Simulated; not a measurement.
Results of a calculation; reference values are marked as such.
Fr7+, 80 electrons, occupied as [Hg] (the NIST ground configuration). Level of theory: scalar-relativistic Kohn-Sham, LDA (Slater exchange, VWN5 correlation), spin-unpolarised, spherical densities, finite nucleus; Fermi nuclear charge, rms radius 5.6951 fm (a radial shooting solver on a logarithmic mesh with Libxc functionals).

Normalised radial functions P(r) = r R(r), r in bohr:

```
   r/bohr * 5p (the largest magnitude, 1.24, reaches the edge; | marks zero)
0.0006681                             *
 0.000891                             *
 0.001188                             *
 0.001585                             *
 0.002114                             *
  0.00282                             *
 0.003761                             |*
 0.005016                             |*
 0.006637                             | *
 0.008852                             |  *
  0.01181                             |   *
  0.01575                             |    *
    0.021                             |      *
  0.02801                             |       *
  0.03736                             |       *
  0.04983                             |    *
  0.06646                            *|
  0.08864                     *       |
   0.1182                  *          |
   0.1577                       *     |
   0.2103                             |     *
   0.2805                             |               *
   0.3741                             |         *
    0.499                    *        |
   0.6603    *                        |
   0.8806  *                          |
    1.175            *                |
    1.567                       *     |
    2.089                            *|
    2.787                             *
    3.717                             *
    4.957                             *
```

5p: eigenvalue -225.69 eV, 3 radial nodes at r = 0.0642, 0.184, 0.442 bohr, <r> = 0.843 bohr, 90 % of the charge inside 1.20 bohr.

The run behind this took 1.8 s of wall time on one thread (processor not recorded).
